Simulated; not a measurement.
InMe2Br (C₂H₆BrIn). Total charge 0; singlet. Geometry r2SCAN-D4/def2-SVP, basis def2-TZVP.

```tsv
run	HOMO (eV)	LUMO (eV)
A	-6.44	-1.77
B	-6.50	-2.01
C	-6.16	-2.01
D	-7.54	-1.16
E	-7.11	-1.58
F	-6.96	-1.66
```

In the def2 sets In takes a core potential; there is no spin–orbit coupling. B3LYP takes the VWN-RPA correlation. HSE06 is defined as in plane-wave codes, on full-range PBE exchange.

Q: The runs used B3LYP, B97M-V, HSE06, PBE, r2SCAN, r2SCAN0. Estimate which is which.

A: A r2SCAN (0 % exact exchange); B B97M-V (0 % exact exchange); C PBE (0 % exact exchange); D r2SCAN0 (25 % exact exchange); E B3LYP (20 % exact exchange); F HSE06 (range-separated). Exact exchange lowers occupied and raises empty levels; among semilocal functionals meta-GGAs tend to open the gap a little, and such runs are hard to tell apart. The gap grows from 4.15 eV (PBE) to 6.38 eV (r2SCAN0).

Time and hardware: 6 timed runs behind this (inputs of 10 atoms) took 1.9 to 8.5 s of wall time each (median 4.1 s), on 4 threads of Arm Neoverse V2. The hosts were shared, and the program was a development build.
